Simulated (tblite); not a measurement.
What does the GFN2-xTB structure of `Cc1pc(C#C)c(o1)SC` look like in three dimensions?

```xyz
17
C7H7OPS angstrom
C     -1.5328    3.6374   -1.0351
C     -0.8739    2.6705   -0.7634
C     -0.0721    1.5640   -0.4481
P      1.7130    1.5230   -0.5189
C      1.6273   -0.1056    0.0098
C      2.7409   -1.0587    0.2736
O      0.3783   -0.5819    0.2220
C     -0.5486    0.3466   -0.0347
S     -2.2290   -0.0860    0.2002
C     -2.0516   -1.8649    0.5345
H     -2.1195    4.4738   -1.2700
H      2.6250   -1.9614   -0.3269
H      3.6881   -0.5866    0.0293
H      2.7515   -1.3540    1.3233
H     -1.4481   -2.0127    1.4246
H     -3.0568   -2.2402    0.6938
H     -1.5986   -2.3512   -0.3239
```

Orientation and origin are arbitrary. Atoms count from 1 in this order. The C–C distances run from 1.201 Å (C1≡C2, drawn triple) to 1.489 Å (C5–C6, drawn single), a spread of 0.288 Å. Of the pairs four or more bonds apart, O7···H15 is among the closest relative to their van der Waals radii: 2.61 Å, 96 % of the sum of Bondi's values. S9 (sulfide sulfur) is bent (angle 99.9°). The 5-membered ring C3–P4–C5–O7–C8 has internal angles of 87.7° to 115.7° (sum 540°, against 540° for a flat polygon); it is planar, 0.00 Å rms from its mean plane, widest ring torsion 0°.

Bonds between heavy atoms (Å): C1≡C2 1.201, C2–C3 1.402, C3–P4 1.787, P4–C5 1.714, C5–C6 1.489, C5–O7 1.353, O7–C8 1.337, C8–S9 1.751, S9–C10 1.819, C3–C8 1.371.

Computed geometry: GFN2-xTB, gas phase.

Point group: near Cs, missed by 0.30 Å at most; the miss may be what the optimiser left on a soft mode. Its GFN2-xTB frequencies are all real (lowest 33 cm⁻¹). One conformer, not necessarily the lowest (O7–C8–S9–C10 -7°).

Wall-clock times with 17 atoms in the input: GFN2-xTB harmonic vibrations run, 0.78 s; GFN2-xTB geometry optimisation, 1.1 s. They ran on one thread of Intel Xeon Platinum 8581C. Each time covers all that its run computed. The hosts were shared with other jobs, which can slow a run.
